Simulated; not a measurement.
Species: Fm. Configuration: [Rn] 5f12 7s2.

Calculated with a radial shooting solver on a logarithmic mesh with Libxc functionals: scalar-relativistic Kohn-Sham, r2SCAN, spin-polarised, spherical densities, finite nucleus; open shells are filled with parallel spins first (spin-orbit coupling, left out, can overturn this in heavy ions); meta-GGA in the generalised Kohn-Sham scheme; Fermi nuclear charge, rms radius 5.89 fm (estimated from 0.836 A^(1/3) + 0.57 fm).

Energy parts (eV):
| part | energy |
|---|---|
| total | -944151.08 |
| kinetic | 1153664.73 |
| electron-nucleus | -2430223.21 |
| Hartree | 347388.86 |
| exchange-correlation | -14981.48 |

Orbitals (lengths in bohr, moments of r in powers of bohr; r(90%) holds 90 % of the orbital's charge):
[
 {"orbital": "1s down", "occ.": "1", "eigenvalue (eV)": "-142711.0", "r(90%)": "0.0225", "<1/r>": "143.7", "<r^2>": "0.0002050"},
 {"orbital": "1s up", "occ.": "1", "eigenvalue (eV)": "-142711.0", "r(90%)": "0.0225", "<1/r>": "143.7", "<r^2>": "0.0002050"},
 {"orbital": "2s up", "occ.": "1", "eigenvalue (eV)": "-27616.01", "r(90%)": "0.0790", "<1/r>": "33.97", "<r^2>": "0.003025"},
 {"orbital": "2s down", "occ.": "1", "eigenvalue (eV)": "-27616.01", "r(90%)": "0.0790", "<1/r>": "33.97", "<r^2>": "0.003025"},
 {"orbital": "2p up", "occ.": "3", "eigenvalue (eV)": "-22195.43", "r(90%)": "0.0789", "<1/r>": "26.92", "<r^2>": "0.002845"},
 {"orbital": "2p down", "occ.": "3", "eigenvalue (eV)": "-22195.42", "r(90%)": "0.0789", "<1/r>": "26.92", "<r^2>": "0.002845"},
 {"orbital": "3s up", "occ.": "1", "eigenvalue (eV)": "-7169.608", "r(90%)": "0.191", "<1/r>": "12.41", "<r^2>": "0.01941"},
 {"orbital": "3s down", "occ.": "1", "eigenvalue (eV)": "-7169.195", "r(90%)": "0.191", "<1/r>": "12.42", "<r^2>": "0.01941"},
 {"orbital": "3p up", "occ.": "3", "eigenvalue (eV)": "-5689.070", "r(90%)": "0.204", "<1/r>": "10.46", "<r^2>": "0.02160"},
 {"orbital": "3p down", "occ.": "3", "eigenvalue (eV)": "-5688.627", "r(90%)": "0.204", "<1/r>": "10.46", "<r^2>": "0.02160"},
 {"orbital": "3d up", "occ.": "5", "eigenvalue (eV)": "-4563.132", "r(90%)": "0.193", "<1/r>": "9.591", "<r^2>": "0.01816"},
 {"orbital": "3d down", "occ.": "5", "eigenvalue (eV)": "-4562.792", "r(90%)": "0.193", "<1/r>": "9.591", "<r^2>": "0.01816"},
 {"orbital": "4s up", "occ.": "1", "eigenvalue (eV)": "-1920.032", "r(90%)": "0.399", "<1/r>": "5.436", "<r^2>": "0.08797"},
 {"orbital": "4s down", "occ.": "1", "eigenvalue (eV)": "-1919.846", "r(90%)": "0.399", "<1/r>": "5.435", "<r^2>": "0.08798"},
 {"orbital": "4p up", "occ.": "3", "eigenvalue (eV)": "-1436.811", "r(90%)": "0.439", "<1/r>": "4.674", "<r^2>": "0.1051"},
 {"orbital": "4p down", "occ.": "3", "eigenvalue (eV)": "-1436.704", "r(90%)": "0.439", "<1/r>": "4.673", "<r^2>": "0.1051"},
 {"orbital": "4d up", "occ.": "5", "eigenvalue (eV)": "-1005.611", "r(90%)": "0.464", "<1/r>": "4.212", "<r^2>": "0.1138"},
 {"orbital": "4d down", "occ.": "5", "eigenvalue (eV)": "-1005.469", "r(90%)": "0.464", "<1/r>": "4.211", "<r^2>": "0.1138"},
 {"orbital": "4f up", "occ.": "7", "eigenvalue (eV)": "-570.2930", "r(90%)": "0.467", "<1/r>": "3.868", "<r^2>": "0.1078"},
 {"orbital": "4f down", "occ.": "7", "eigenvalue (eV)": "-569.9608", "r(90%)": "0.467", "<1/r>": "3.868", "<r^2>": "0.1078"},
 {"orbital": "5s up", "occ.": "1", "eigenvalue (eV)": "-441.6594", "r(90%)": "0.801", "<1/r>": "2.499", "<r^2>": "0.3618"},
 {"orbital": "5s down", "occ.": "1", "eigenvalue (eV)": "-440.5777", "r(90%)": "0.800", "<1/r>": "2.503", "<r^2>": "0.3611"},
 {"orbital": "5p up", "occ.": "3", "eigenvalue (eV)": "-287.9114", "r(90%)": "0.915", "<1/r>": "2.126", "<r^2>": "0.4663"},
 {"orbital": "5p down", "occ.": "3", "eigenvalue (eV)": "-286.4198", "r(90%)": "0.914", "<1/r>": "2.130", "<r^2>": "0.4653"},
 {"orbital": "5d up", "occ.": "5", "eigenvalue (eV)": "-140.1643", "r(90%)": "1.08", "<1/r>": "1.789", "<r^2>": "0.6288"},
 {"orbital": "5d down", "occ.": "5", "eigenvalue (eV)": "-138.4167", "r(90%)": "1.08", "<1/r>": "1.792", "<r^2>": "0.6283"},
 {"orbital": "6s up", "occ.": "1", "eigenvalue (eV)": "-61.8609", "r(90%)": "1.79", "<1/r>": "1.060", "<r^2>": "1.763"},
 {"orbital": "6s down", "occ.": "1", "eigenvalue (eV)": "-60.5684", "r(90%)": "1.80", "<1/r>": "1.053", "<r^2>": "1.781"},
 {"orbital": "6p up", "occ.": "3", "eigenvalue (eV)": "-26.2320", "r(90%)": "2.33", "<1/r>": "0.8083", "<r^2>": "2.899"},
 {"orbital": "6p down", "occ.": "3", "eigenvalue (eV)": "-25.4407", "r(90%)": "2.35", "<1/r>": "0.8007", "<r^2>": "2.949"},
 {"orbital": "5f up", "occ.": "7", "eigenvalue (eV)": "-5.8690", "r(90%)": "1.79", "<1/r>": "1.218", "<r^2>": "1.540"},
 {"orbital": "5f down", "occ.": "5", "eigenvalue (eV)": "-4.3139", "r(90%)": "1.84", "<1/r>": "1.204", "<r^2>": "1.625"},
 {"orbital": "7s up", "occ.": "1", "eigenvalue (eV)": "-4.1696", "r(90%)": "5.76", "<1/r>": "0.3199", "<r^2>": "17.16"},
 {"orbital": "7s down", "occ.": "1", "eigenvalue (eV)": "-4.0880", "r(90%)": "5.84", "<1/r>": "0.3159", "<r^2>": "17.61"}
]

The highest occupied level is 7s down at -4.088 eV. Spin moment in Bohr magnetons: 2. The electron density at the nucleus is 1.368e+07 e/bohr^3 (large components only). Summed over all electrons, <r^2> = 88.39 bohr^2, which gives a Langevin (diamagnetic) susceptibility term of -70 x 10^-6 cm^3/mol. For comparison, the ionisation energy in NIST's Atomic Spectra Database is 6.5 eV (semi-empirical). In exact Kohn-Sham theory the highest level is minus the ionisation energy, but local and semilocal functionals leave it too shallow, through self-interaction and a potential that decays too fast; potentials with the right tail come closer. The density falls to 0.001 e/bohr^3 at r = 5.06 bohr. The spin density at the nucleus is 2.66 e/bohr^3 (1s 0.05, 2s -0.94, 3s -17.05, 4s 21.93, 5s -59.64, 6s 50.69, 7s 7.62).

Cost: the run behind this took 0.45 s (wall time) on one thread (processor not recorded).
